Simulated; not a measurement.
These are the eigenvalues of the occupied orbitals of an atom or ion with whole-number occupations (eV). All-electron calculation, scalar-relativistic Kohn-Sham, PBE, spin-unpolarised, spherical densities, point nucleus. Program: a radial shooting solver on a logarithmic mesh with Libxc functionals.

| orbital | eigenvalue |
|---|---|
| 1s | -142738.8 |
| 2s | -30173.81 |
| 2p | -24956.05 |
| 3s | -10176.27 |
| 3p | -8740.476 |
| 3d | -7678.587 |
| 4s | -4726.866 |
| 4p | -4205.154 |
| 4d | -3783.347 |

Which element is it, and in what charge state? The configuration may be excited.

Answer. Z = 99, einsteinium, charge +59: Es59+ in [Kr] 4d4. The list shows which subshells hold electrons but not how many an open one holds; the 1s level, -5245.6 hartree, gives Z - s = 102.4 by -(Z - s)^2/2, which with screening and relativity narrows Z to a few neighbours, and the depths of the outer levels then fix element, charge and occupations together.

Cost: the calculation behind this needed 0.12 s of wall time on one thread (processor not recorded).
